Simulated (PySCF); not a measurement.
Trends in electronic spectra. Computed with TDDFT PBE0/def2-SVPD, vertical, gas phase, core orbitals frozen in the response (PySCF). Geometries: GFN2-xTB; one conformer of each isolated species. Triplets are in the Tamm–Dancoff approximation.

Task: Rank by computed lowest triplet energy, lowest first.
A. `C=CO/C=C\C#N`
B. `CCPC1CC1`
C. `FC(F)(F)[C@@H]1CN1C=O`
D. `C1CC1P(C)C`
E. `C=Cc1ncno1`
F. `N#CC/C=C/C=O`
G. `[SiH3]N[SiH2]C(Cl)(Cl)Cl`
H. `C#CC(=O)OC`

Result: F (3.06 eV), E (3.27 eV), A (3.41 eV), H (4.47 eV), C (4.77 eV), B (5.17 eV), D (5.32 eV), G (5.52 eV).

```
                  SMILES  T1 (eV)  HOMO (eV)  S1 (eV)  first f ≥ 0.01 (nm)  α (au)    S1 mainly
            N#CC/C=C/C=O     3.06      -7.96     3.62                  200    68.9    H→L (97%)
              C=Cc1ncno1     3.27      -7.75     5.27                  229    63.8  H-1→L (97%)
            C=CO/C=C\C#N     3.41      -7.20     5.12                  242    72.6    H→L (97%)
              C#CC(=O)OC     4.47      -8.41     4.94                  201    54.3    H→L (98%)
    O=CN1C[C@H]1C(F)(F)F     4.77      -8.01     5.38                  173    59.9    H→L (85%)
                CCPC1CC1     5.17      -6.62     6.13                  202    84.9    H→L (96%)
              CP(C)C1CC1     5.32      -6.52     6.34                  196    85.4    H→L (98%)
[SiH3]N[SiH2]C(Cl)(Cl)Cl     5.52      -7.81     5.75                  202   113.3    H→L (82%)
```

H and L stand for HOMO and LUMO.

- `N#CC/C=C/C=O`: Löwdin shares by element: HOMO oxygen 63%, carbon 25% or more, hydrogen 9% or more; LUMO carbon 63% or more, oxygen 22% (atoms not listed hold the other 15%).
- `C=Cc1ncno1`: Löwdin shares by element: HOMO carbon 38% or more, nitrogen 34% (atoms not listed hold the other 27%); LUMO carbon 59% or more, oxygen 11% (atoms not listed hold the other 30%).
- `C=CO/C=C\C#N`: Löwdin shares by element: HOMO carbon 50% or more, oxygen 19% (atoms not listed hold the other 31%); LUMO carbon 56% or more, nitrogen 14% (atoms not listed hold the other 30%).
- `C#CC(=O)OC`: Löwdin shares by element: HOMO oxygen 51%, carbon 42% or more; LUMO carbon 63% or more, oxygen 21% or more (atoms not listed hold the other 16%).
- `O=CN1C[C@H]1C(F)(F)F`: Löwdin shares by element: HOMO oxygen 58%, nitrogen 16%, carbon 13% or more, hydrogen 6% or more; LUMO carbon 37% or more, oxygen 29%, nitrogen 14%, hydrogen 7% or more.
- `CCPC1CC1`: Löwdin shares by element: HOMO phosphorus 57%, carbon 29% or more; LUMO carbon 30% or more, phosphorus 20%, hydrogen 8% or more (atoms not listed hold the other 42%).
- `CP(C)C1CC1`: Löwdin shares by element: HOMO phosphorus 60%, carbon 30% or more; LUMO carbon 34% or more, phosphorus 10%, hydrogen 8% or more (atoms not listed hold the other 48%).
- `[SiH3]N[SiH2]C(Cl)(Cl)Cl`: Löwdin shares by element: HOMO nitrogen 55%, silicon 20%, hydrogen 7% or more (atoms not listed hold the other 18%); LUMO chlorine 59%, carbon 19% (atoms not listed hold the other 22%).

Timing: 8 timed runs behind this (TDDFT PBE0/def2-SVPD; inputs of 10 to 17 atoms) needed 14 to 88 s of wall time each (median 33 s), on one thread of various Arm Neoverse processors (where recorded). Some hosts were shared with other jobs.
